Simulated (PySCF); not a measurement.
B(H)2(Me)(SH2) (CH7BS), SMILES CB.S (of its parts, which are bonded in the computed structure), neutral, multiplicity 1. Atoms are numbered in the order given.

```xyz
10

B     -0.7811    -0.6618     0.0000
H     -1.4540    -0.5513     1.0157
H     -1.4540    -0.5513    -1.0157
C      0.3707    -1.7704     0.0000
H      1.0196    -1.7377    -0.8924
H     -0.1056    -2.7660     0.0000
H      1.0196    -1.7377     0.8924
S      0.0437     1.1912     0.0000
H      0.9783     1.1085     0.9775
H      0.9783     1.1085    -0.9775
```

Geometry: PBE0-D3(BJ)/def2-SVP.

Computed with ωB97X/def2-TZVPD (PySCF).

Mulliken values depend strongly on the basis, most of all with diffuse functions as here. ESP charges are fitted to the potential on shells at 1.4 to 2.0 van der Waals radii. Atomic charges (e):

```csv
atom,ESP fit,IAO,Mulliken,meta-Löwdin
B1,0.56,-0.27,0.13,-0.29
H2,-0.21,-0.02,-0.11,?
H3,-0.21,-0.02,-0.11,?
C4,-0.84,-0.55,-0.78,-0.43
H5,0.16,0.12,0.22,?
H6,0.18,0.15,0.22,?
H7,0.16,0.12,0.22,?
S8,-0.18,0.25,-0.22,?
H9,0.19,0.10,0.21,0.11
H10,0.19,0.10,0.21,0.11
```

Some entries are withheld; supply them. (Estimate from the structure and the level; the computed values follow.)


- H2, meta-Löwdin: -0.02
- H3, meta-Löwdin: -0.02
- H5, meta-Löwdin: 0.09
- H6, meta-Löwdin: 0.12
- H7, meta-Löwdin: 0.09
- S8, meta-Löwdin: 0.24
